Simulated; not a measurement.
Cost and result up the ladder for (MeBe-mu-H)2 (C2H8Be2) (12 atoms). Total charge 0; singlet. Geometry: PBE0-D4/def2-TZVP.

```
atom   x (Å)   y (Å)   z (Å)
 Be1   0.191  -0.495  -0.855
 Be2  -0.203   0.505   0.846
  C3   0.541  -1.310  -2.288
  C4  -0.543   1.309   2.288
  H5   1.056   0.004   0.244
  H6  -1.068   0.007  -0.253
  H7  -0.330  -1.802  -2.730
  H8   1.320  -2.068  -2.157
  H9   0.923  -0.610  -3.042
 H10  -0.741   0.584   3.089
 H11  -1.432   1.944   2.223
 H12   0.287   1.932   2.636
```

The program on 2 threads of Intel Xeon 6975P-C on a shared host. Times are rough, and most runs start from the orbitals of an earlier one. r2SCAN0-D4/def2-TZVP serves as the yardstick here, not as an exact answer. Differences are given only for rows in sets of like size (and for xTB, whose basis is part of the method), since another set adds its own error. Binding counts from free atoms at the same level (Be singlet, C triplet, H doublet; other spins of the atoms weren't run), without zero-point energy or a counterpoise term.

HSE06 is defined as in plane-wave codes, on full-range PBE exchange. Correlated methods freeze 2 core orbitals.

Correlated methods converge slowly with the basis.

```json
{"level": "CCSD(T)/def2-TZVPP", "functions": "212", "binding energy per atom (eV)": "3.31", "difference from r2SCAN0-D4/def2-TZVP (eV)": "-0.12"}
{"level": "r2SCAN0-D4/def2-TZVP", "functions": "148", "binding energy per atom (eV)": "3.43", "difference from r2SCAN0-D4/def2-TZVP (eV)": "0.00"}
{"level": "r2SCAN-D4/def2-TZVP", "functions": "148", "binding energy per atom (eV)": "3.45", "difference from r2SCAN0-D4/def2-TZVP (eV)": "0.02"}
{"level": "PBE-D4/def2-TZVP (with forces)", "functions": "148", "binding energy per atom (eV)": "3.45", "difference from r2SCAN0-D4/def2-TZVP (eV)": "0.02"}
{"level": "PBE0-D4/def2-TZVP", "functions": "148", "binding energy per atom (eV)": "3.43", "difference from r2SCAN0-D4/def2-TZVP (eV)": "0.00"}
{"level": "PBE0-D4/def2-SVP", "functions": "86", "binding energy per atom (eV)": "3.44", "difference from r2SCAN0-D4/def2-TZVP (eV)": "–"}
{"level": "PBE-D4/def2-SVP", "functions": "86", "binding energy per atom (eV)": "3.46", "difference from r2SCAN0-D4/def2-TZVP (eV)": "–"}
{"level": "MP2/def2-TZVP", "functions": "148", "binding energy per atom (eV)": "3.28", "difference from r2SCAN0-D4/def2-TZVP (eV)": "-0.15"}
{"level": "HSE06-D4/def2-TZVP", "functions": "148", "binding energy per atom (eV)": "3.43", "difference from r2SCAN0-D4/def2-TZVP (eV)": "0.00"}
{"level": "revPBE-D4/def2-TZVP", "functions": "148", "binding energy per atom (eV)": "3.39", "difference from r2SCAN0-D4/def2-TZVP (eV)": "-0.04"}
```

(1) Estimate how long each takes.

Answers

(1) PBE0-D4/def2-SVP 0.5 s; PBE-D4/def2-SVP 0.55 s; MP2/def2-TZVP 0.7 s; revPBE-D4/def2-TZVP 0.95 s; HSE06-D4/def2-TZVP 1 s; PBE0-D4/def2-TZVP 1.1 s; PBE-D4/def2-TZVP (with forces) 1.2 s; r2SCAN-D4/def2-TZVP 1.6 s; r2SCAN0-D4/def2-TZVP 1.6 s; CCSD(T)/def2-TZVPP 29 s. On shared hardware such times vary by a factor of up to 3.
